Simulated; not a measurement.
The numbers below are computed, except where a source is named.
Ionisation ladder of germanium, from Ge XVII to Ge XXIV. Each ion is in the ground configuration listed by NIST, and IE = E(next ion) - E(this ion). Code: a radial shooting solver on a logarithmic mesh with Libxc functionals. Model: scalar-relativistic Kohn-Sham, r2SCAN, spin-polarised, spherical densities, finite nucleus; open shells are filled with parallel spins first; meta-GGA in the generalised Kohn-Sham scheme; Fermi nuclear charge, rms radius 4.0742 fm.

species   configuration  E (hartree)  IE, Delta-SCF (eV)  -e(HOMO) (eV)     HOMO  <r> HOMO (bohr)  IE, NIST (eV)       kind  error (eV)
Ge XVII    [Ne] 3s2 3p4  -1967.42882              607.39         588.79  3p down            0.536            609  semi-emp.        -1.7
Ge XVIII   [Ne] 3s2 3p3  -1945.10769              662.93         642.61    3p up            0.526            663  semi-emp.        +0.1
Ge XIX     [Ne] 3s2 3p2  -1920.74541              703.72         683.45    3p up            0.520            707  semi-emp.        -3.0
Ge XX      [Ne] 3s2 3p1  -1894.88402              744.04         724.16    3p up            0.514            744  semi-emp.        0.0
Ge XXI         [Ne] 3s2  -1867.54098              833.83         818.09       3s            0.519            837  semi-emp.        -3.3
Ge XXII        [Ne] 3s1  -1836.89811              880.27         864.40    3s up            0.514         880.44  semi-emp.        -0.2
Ge XXIII           [Ne]  -1804.54896              2195.9         2137.1       2p            0.179         2178.2       exp.       +17.7
Ge XXIV    [He] 2s2 2p5  -1723.85183              2314.0         2255.4  2p down            0.177           2304  semi-emp.       +10.0

Reference values: NIST Atomic Spectra Database (exp. = measured, semi-emp. = semi-empirical, theory = theoretical value adopted there). Errors are taken from the NIST values before rounding. The ionisation energy per charge of the ion left behind rises most, in proportion, at Ge XXIII ([Ne]), from 40.012 to 95.473 eV. Against the entries that are not theoretical the mean signed error is 0.0 % and the largest +0.8 %. Open shells are spherical and high-spin; term and fine-structure splittings are not resolved.

Time and hardware: 9 timed runs behind this needed 0.05 to 2.4 s of wall time each (median 0.06 s), on one thread (processor not recorded).
